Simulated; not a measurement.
Reaction (cleavage of the Si–Si bond): `O[SiH2][Si](O)(Cl)Cl` + `CC(O)=S` → `CC(=S)O[SiH2]O` + `O[SiH](Cl)Cl`

Isolated molecules relaxed with PBE0-D4/def2-TZVP; ΔE leaves out vibrations. CBS: MP2 limit from def2 TZ/QZ plus the TZ coupled-cluster correction, frozen cores. This one scheme is used for every species. Functionals use def2-TZVPP. B3LYP here is the variant with VWN-RPA as its local correlation; programs differ in this. One conformer a species, not always the lowest.

Q: Is it downhill or uphill in electronic energy at CCSD(T)/CBS, and by how much? (Estimate.)

A: Computed: Downhill: ΔE = -0.90 eV.

Q: What do these levels give: PBE-D4, B3LYP-D4, B2PLYP, r2SCAN, PBE0, B3LYP, HF/def2-TZVPP, MP2/def2-TZVPP, SCS-MP2/def2-TZVPP, MP2/def2-QZVPP, SCS-MP2/def2-QZVPP, CCSD/CBS(def2)? (An estimate is asked.)

A: the program gave: PBE-D4 -0.59, B3LYP-D4 -0.83, B2PLYP -0.91, r2SCAN -0.80, PBE0 -0.69, B3LYP -0.84, HF/def2-TZVPP -1.06, MP2/def2-TZVPP -0.97, SCS-MP2/def2-TZVPP -1.00, MP2/def2-QZVPP -0.97, SCS-MP2/def2-QZVPP -1.00, CCSD/CBS(def2) -0.92 eV.

Largest T1 diagnostic among the species: 0.017.

In def2-TZVPP, CCSD(T) changes the Hartree–Fock value by +0.15 eV (the triples alone add +0.02 eV) and MP2 changes it by +0.09 eV. From PBE to PBE0 (25 % exact exchange), in def2-TZVPP and without D4, ΔE moves by −0.09 eV.

Wall-clock times of runs on species here (6 to 12 atoms): PBE-D4/def2-TZVPP single point (4 runs), 1.9 to 4.3 s each on 2 threads, plus one NVIDIA H100 GPU for 2 of the runs; CCSD(T)/def2-QZVPP single point, 1.9 min on one NVIDIA H100 GPU, with 2 threads. They ran on AMD EPYC 7R13 or Arm Neoverse V1 (where recorded). Some hosts and some GPUs were shared, and the program was a development build.
